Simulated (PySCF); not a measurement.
A series of substituents X on one scaffold: silaethenyl-X. All species are isolated molecules in the gas phase. One relaxed conformer stands for each flexible species; it need not be the lowest. Strings in code marks are SMILES.

Computed with PBE-D3(BJ)/def2-TZVP // PBE0-D3(BJ)/def2-TZVP (PySCF 2.14.0). 

| species | HOMO (eV) | S1 oscillator strength |
|---|---|---|
| X = ethyl (`C=[SiH]CC` (C–Si–C–C torsion 1°)) | -5.24 | 0.036 |
| X = amino | -4.67 | 0.003 |
| X = selanyl (`[SeH][SiH]=C` (C–Si–Se–H torsion 0°)) | -5.27 | 0.002 |
| X = carbamoyl | -5.80 | 0.001 |
| X = fluoromethyl (`C([SiH]=C)F` (C–Si–C–F torsion 128°)) | -5.68 | 0.249 |
| X = methylamino (`C=[SiH]NC` (C–Si–N–C torsion 0°)) | -4.57 | 0.007 |
